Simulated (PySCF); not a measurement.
# Substituent chemical shifts

Parent skeleton `[CH3:1][CH2:2][SiH2:3][S:4][SiH2:5][NH2:6]`; one hydrogen on atom 3 is replaced by X. Hydrogens on one atom are averaged.

Calculated, not measured (PySCF 2.14.0 with density-fitted response routines): shielding tensors at PBE0/pcSseg-1 (GIAO), GFN2-xTB structure. One averaged value for each set of equivalent atoms, one conformer, no solvent, non-relativistic Hamiltonian.

Referencing at the same level of theory: TMS for ¹³C (186.93 ppm) and ²⁹Si (349.16 ppm) and ¹H (31.72 ppm); ³³S (503.73 ppm) against CS2; ¹⁵N (267.73 ppm) vs NH3.

Parent (X = H): C1 10.3, C2 7.8, Si3 -25.4, S4 -299.0, Si5 -26.9, N6 18.3, H(C1) 1.20, H(C2) 1.11, H(Si3) 4.86 ppm. Effects are Δδ = δ(X) − δ(H), positive for deshielding.

Q: Give Δδ (ppm) for X = ethynyl, cPr, propynyl, NHCH3, CH2CN, NH2, SH, SCH3, vinyl.

A: 
| X | SMILES | C1 | C2 | Si3 | S4 | Si5 | N6 | H(C1) | H(C2) | H(Si3) |
| --- | --- | --- | --- | --- | --- | --- | --- | --- | --- | --- |
| ethynyl | C#C[Si@@H](CC)S[SiH2]N | -0.2 | +5.2 | -1.4 | +60.4 | +0.8 | +1.1 | +0.05 | -0.01 | +0.42 |
| cPr | CC[Si@@H](S[SiH2]N)C1CC1 | -0.7 | +1.8 | +24.4 | +28.8 | +2.1 | +1.2 | -0.20 | -0.29 | +0.50 |
| propynyl | CC#C[Si@@H](CC)S[SiH2]N | -0.5 | +5.4 | -10.8 | +74.8 | +1.6 | +1.4 | -0.04 | -0.10 | +0.05 |
| NHCH3 | CC[Si@@H](NC)S[SiH2]N | -1.9 | +5.4 | +21.9 | +22.9 | +5.5 | -9.9 | -0.15 | -0.28 | +0.17 |
| CH2CN | CC[Si@H](CC#N)S[SiH2]N | -1.4 | +5.3 | +21.2 | +22.6 | +5.1 | +4.2 | +0.38 | -0.07 | +0.24 |
| NH2 | CC[Si@@H](N)S[SiH2]N | -1.3 | +6.1 | +14.1 | +40.1 | +2.2 | -10.1 | -0.10 | -0.27 | +0.61 |
| SH | CC[Si@H](S)S[SiH2]N | -0.7 | +8.5 | +38.9 | +67.6 | -0.4 | +1.2 | -0.16 | -0.10 | +0.99 |
| SCH3 | CC[Si@@H](SC)S[SiH2]N | -1.3 | +5.0 | +41.9 | +105.6 | -2.4 | +21.5 | -0.04 | -0.07 | +0.70 |
| vinyl | C=C[Si@@H](CC)S[SiH2]N | +0.4 | +5.6 | +17.0 | -3.8 | +4.3 | -10.5 | +0.05 | -0.15 | +0.17 |

Q: Which position responds most, and to which substituents?

A: S4: from -3.8 ppm with vinyl to +105.6 ppm with SCH3.

Experimental scales use liquid or dissolved standards, which lie at an offset from isolated NH3 (liquid NH3: subtract about 20 ppm).

Timing: 10 timed runs behind this (PBE0/pcSseg-1 NMR shielding; inputs of 17 to 24 atoms) needed 44 s to 2.1 min of wall time each (median 75 s), on one thread of Arm Neoverse N1 or Intel Xeon at 2.5 GHz. The hosts were shared, so the times are rough.
